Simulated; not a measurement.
In IV, configuration [Ar] 3d10 4p6 4d10 5d2 (not the ground configuration).

Calculated with a radial shooting solver on a logarithmic mesh with Libxc functionals: Dirac Kohn-Sham, OLYP, spin-unpolarised, spherical densities, point nucleus; open shells fill j = l - 1/2 first.

Energy parts (hartree):
| part | energy |
|---|---|
| total | -5873.03860 |
| kinetic | 6170.37511 |
| electron-nucleus | -14163.35485 |
| Hartree | 2280.10821 |
| exchange-correlation | -160.16707 |

Orbitals (lengths in bohr, moments of r in powers of bohr; r(90%) holds 90 % of the orbital's charge):
| orbital | occ. | eigenvalue (hartree) | <r^2> | r(90%) |
|---|---|---|---|---|
| 1s1/2 | 2 | -1021.483 | 0.001195 | 0.0534 |
| 2s1/2 | 2 | -154.8513 | 0.01941 | 0.198 |
| 2p1/2 | 2 | -144.5769 | 0.01445 | 0.178 |
| 2p3/2 | 4 | -136.8259 | 0.01576 | 0.185 |
| 3s1/2 | 2 | -31.12910 | 0.1386 | 0.512 |
| 3p1/2 | 2 | -26.98135 | 0.1335 | 0.510 |
| 3p3/2 | 4 | -25.57739 | 0.1421 | 0.526 |
| 3d3/2 | 4 | -18.24734 | 0.1228 | 0.507 |
| 3d5/2 | 6 | -17.95896 | 0.1254 | 0.512 |
| 4s1/2 | 0 | -6.34775 | 0.7857 | 1.20 |
| 4p1/2 | 2 | -4.96699 | 0.8780 | 1.28 |
| 4p3/2 | 4 | -4.70806 | 0.9319 | 1.32 |
| 4d3/2 | 4 | -2.51340 | 1.288 | 1.60 |
| 4d5/2 | 6 | -2.47471 | 1.314 | 1.61 |
| 5p1/2 | 0 | -1.18770 | 6.046 | 3.35 |
| 5p3/2 | 0 | -1.15112 | 6.386 | 3.44 |
| 5d3/2 | 2 | -0.70438 | 11.39 | 4.60 |
| 5d5/2 | 0 | -0.70030 | 11.53 | 4.63 |
| 4f5/2 | 0 | -0.53600 | 9.044 | 4.47 |
| 4f7/2 | 0 | -0.53531 | 9.090 | 4.47 |
| 6d3/2 | 0 | -0.35832 | 42.80 | 8.62 |
| 6d5/2 | 0 | -0.35685 | 43.10 | 8.65 |

The highest occupied level is 5d3/2 at -19.167 eV. The configuration is held as typed, so some empty levels lie below it. Summed over all electrons, <r^2> = 43.80 bohr^2, which gives a Langevin (diamagnetic) susceptibility term of -34.7 x 10^-6 cm^3/mol. The density falls to 0.001 e/bohr^3 at r = 4.56 bohr.

The run behind this took 0.17 s on one thread (processor not recorded).
